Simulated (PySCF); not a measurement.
SMILES [NH3+]c1ccccc1 (C6H8N (cation, charge +1)) (GFN2-xTB optimised geometry):

```
15

N     -1.384    -1.958     0.012
C     -0.661    -0.658     0.000
C     -1.390     0.518     0.000
C     -0.710     1.726     0.001
C      0.676     1.743     0.001
C      1.391     0.557     0.001
C      0.723    -0.658     0.000
H     -1.584    -2.254     0.978
H     -2.279    -1.871    -0.490
H     -0.811    -2.685    -0.437
H     -2.469     0.501    -0.001
H     -1.266     2.649    -0.001
H      1.200     2.685     0.001
H      2.469     0.570    -0.001
H      1.277    -1.584    -0.001
```

Calculation: CAM-B3LYP/def2-TZVP run with PySCF.

What are the frontier orbital energies?

HOMO-2 -15.74 eV, HOMO-1 -13.17 eV, HOMO -13.04 eV, LUMO -3.93 eV, LUMO+1 -3.82 eV.

On the same geometry PBE/def2-TZVP (PySCF) gives HOMO-2 -12.77 eV, HOMO-1 -10.96 eV, HOMO -10.86 eV, LUMO -5.84 eV, LUMO+1 -5.70 eV.

Meta-Löwdin charges at CAM-B3LYP/def2-TZVP: N1 -0.21, C2 0.05, C3 -0.13, C4 -0.08, C5 -0.08, C6 -0.08, C7 -0.13, H8 0.31, H9 0.31, H10 0.31, H11 0.13, H12 0.15, H13 0.15, H14 0.15, H15 0.13.
